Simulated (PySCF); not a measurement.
Spin-rotation constants: `[H][Co](<-[C-]#[O+])(<-[C-]#[O+])(<-[C-]#[O+])<-[PH](C)C`, C5H8CoO3P

Geometry:
```csv
atom,x (Å),y (Å),z (Å)
Co1,-0.447,-0.017,1.558
H2,-0.534,-0.012,2.987
P3,-0.265,-0.014,-0.615
C4,0.473,1.449,-1.415
C5,0.643,-1.387,-1.400
H6,-1.436,-0.088,-1.365
H7,-0.108,2.334,-1.158
H8,0.493,1.321,-2.498
H9,1.490,1.579,-1.041
H10,1.672,-1.382,-1.036
H11,0.180,-2.334,-1.121
H12,0.637,-1.277,-2.485
C13,1.327,0.020,1.717
O14,2.473,0.036,1.758
C15,-1.412,1.491,1.548
O16,-2.023,2.459,1.512
C17,-1.311,-1.586,1.549
O18,-1.853,-2.594,1.507
```

Theory: GIAO KT2/def2-SVP (def2-TZVP on Co) magnetisability, rotational g tensor and spin-rotation constants, non-relativistic, gas phase (PySCF). Geometry: GFN2-xTB.

Problem. Give the nuclear spin-rotation constants along the inertial axes (H = +C I·J) beside the isotropic shieldings.

Solution. Rotational constants 0.8843, 0.8289, 0.7263 GHz. A star marks the isotopologue with that one atom substituted, in its own axes.
```tsv
atom	isotope	Caa (kHz)	Cbb (kHz)	Ccc (kHz)	mean (kHz)	σ (ppm)
Co1	59Co	4.989	4.058	3.914	4.320	-1516.6
H2	1H	-0.007	-0.182	-0.066	-0.085	36.8
P3	31P	1.023	1.158	0.999	1.060	429.7
H6	1H	-0.084	-0.086	0.043	-0.042	26.5
H7	1H	-0.067	-0.010	-0.085	-0.054	30.1
H8	1H	-0.029	-0.091	-0.045	-0.055	30.1
H9	1H	-0.085	-0.092	0.000	-0.059	30.3
H10	1H	-0.082	-0.094	-0.001	-0.059	30.2
H11	1H	-0.074	-0.005	-0.084	-0.054	30.1
H12	1H	-0.031	-0.090	-0.044	-0.055	30.1
C4	13C*	0.103	0.103	0.101	0.102	178.2
C13	13C*	0.299	0.465	0.167	0.310	13.6
O14	17O*	-0.244	-0.418	-0.146	-0.270	-4.9
```
For the geometry as given, no vibrational averaging.

Run time: the PySCF run behind this (18 atoms in its input) took 2 min of wall time on one thread of Arm Neoverse V1, with a peak memory of 1.3 GiB. The host was shared with other jobs.
